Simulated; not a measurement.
Problem. These are the eigenvalues of the occupied orbitals of an atom or ion with whole-number occupations (eV). Method: scalar-relativistic Kohn-Sham, BLYP, spin-polarised, spherical densities, point nucleus; computed with a radial shooting solver on a logarithmic mesh with Libxc functionals.

| orbital | eigenvalue |
|---|---|
| 1s down | -175184.3 |
| 1s up | -175184.3 |
| 2s up | -35042.50 |
| 2s down | -35042.37 |
| 2p up | -26834.85 |
| 2p down | -26834.73 |
| 3s up | -9291.873 |
| 3s down | -9291.824 |
| 3p up | -7093.970 |
| 3p down | -7093.920 |
| 3d up | -5687.701 |
| 3d down | -5687.608 |
| 4s up | -2599.677 |
| 4s down | -2599.563 |
| 4p up | -1889.166 |
| 4p down | -1889.066 |
| 4d up | -1353.546 |
| 4d down | -1353.426 |
| 4f up | -840.9107 |
| 4f down | -840.7961 |
| 5s up | -651.8914 |
| 5s down | -651.6154 |
| 5p up | -418.7292 |
| 5p down | -418.4870 |
| 5d up | -227.5579 |
| 5d down | -227.3194 |
| 6s up | -115.5752 |
| 6s down | -114.4645 |
| 6p up | -57.3977 |
| 6p down | -55.3269 |
| 5f up | -52.4906 |
| 5f down | -51.9450 |
| 7s up | -16.3583 |
| 6d up | -14.8461 |
| 7s down | -14.5138 |

Which element is it, and in what charge state? The configuration may be excited. Open shells, if any, are filled with parallel spins first.

Solution. Z = 108, hassium, charge +1: Hs+ in [Rn] 5f14 6d5 7s2. The list shows which subshells hold electrons but not how many an open one holds; the 1s level, -6437.9 hartree, gives Z - s = 113.5 by -(Z - s)^2/2, which with screening and relativity narrows Z to a few neighbours, and the depths of the outer levels then fix element, charge and occupations together.

The run behind this took 0.52 s of wall time on one thread (processor not recorded).
